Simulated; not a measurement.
In₉P₈⁺. Total charge 1; singlet. Geometry PBE-D4/def2-SVP, basis def2-TZVP.

```xyz
17

In    1.038    1.327    3.321
In   -3.968   -0.248   -2.060
In    0.376   -4.698   -1.874
In   -3.363   -2.568    0.692
In    3.313   -1.219    1.486
In    2.824    4.228    0.856
In   -0.034   -0.847    1.506
In    1.325   -1.516   -1.693
In    0.200    2.629   -2.149
P    -1.990    0.355    0.073
P    -0.633   -3.060    0.213
P    -1.548   -2.342   -1.748
P     0.255    2.753    1.083
P    -1.684    2.570    0.123
P     1.691    1.195    0.330
P     3.301    1.570    1.770
P    -1.105   -0.129   -1.929
```

| run | HOMO (eV) | LUMO (eV) |
| --- | --- | --- |
| A | -7.55 | -6.49 |
| B | -7.32 | -6.24 |
| C | -7.94 | -5.78 |
| D | -7.51 | -6.31 |

In the def2 sets In takes a core potential; there is no spin–orbit coupling. Single mean-field runs in def2-TZVP are fitted with def2-universal-jkfit. Another isomer (singlet) lies 0.37 eV lower at PBE0-D4/def2-TZVP; other spin states weren't run for this one.

The runs used LDA (SPW92), PBE, PBE0, r2SCAN. Estimate which is which.

A LDA (SPW92) (0 % exact exchange); B PBE (0 % exact exchange); C PBE0 (25 % exact exchange); D r2SCAN (0 % exact exchange). Exact exchange lowers occupied and raises empty levels; among semilocal functionals meta-GGAs tend to open the gap a little, and such runs are hard to tell apart. The gap grows from 1.06 eV (LDA (SPW92)) to 2.16 eV (PBE0). The restricted singlet is unstable towards broken spin symmetry in Hartree–Fock (as tested in another run); at LDA (SPW92)/def2-TZVP, PBE-D4/def2-TZVP, PBE0-D4/def2-TZVP, r2SCAN-D4/def2-TZVP this wasn't settled.

Timing: 4 timed runs behind this (inputs of 17 atoms) took 7 to 11 s of wall time each, on one NVIDIA H100 GPU, with 2 threads of AMD EPYC 7R13. For example: PBE0-D4/def2-TZVP single point, 7.5 s; PBE-D4/def2-TZVP single point, 9 s; r2SCAN-D4/def2-TZVP single point, 11 s. The times give a sense of scale, and aren't a controlled comparison. The hosts and some GPUs were shared, so the times are rough. The program was a development build.
